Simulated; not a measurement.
Q: These are the eigenvalues of the occupied orbitals of an atom or ion with whole-number occupations (eV). Calculated with a radial shooting solver on a logarithmic mesh with Libxc functionals: scalar-relativistic Kohn-Sham, Slater X-alpha with alpha = 0.989, spin-polarised, spherical densities, finite nucleus; Fermi nuclear charge, rms radius of each element as measured or else 0.836 A^(1/3) + 0.57 fm.

1s: -104527.6
2s: -19299.80
2p: -16298.18
3s: -4822.661
3p: -3977.246
3d: -3191.262
4s: -1206.314
4p: -928.3175
4d: -630.5383
4f: -307.9710
5s: -267.2341
5p: -183.1285
5d: -90.5750
6s: -52.1637
6p: -32.4332

Which element is it, and in what charge state? The configuration may be excited. Open shells, if any, are filled with parallel spins first.

A: Z = 88, radium, charge +2: Ra2+ in [Rn]. The list shows which subshells hold electrons but not how many an open one holds; the 1s level, -3841.3 hartree, gives Z - s = 87.7 by -(Z - s)^2/2, which with screening and relativity narrows Z to a few neighbours, and the depths of the outer levels then fix element, charge and occupations together.

The run behind this took 0.25 s of wall time on one thread (processor not recorded).
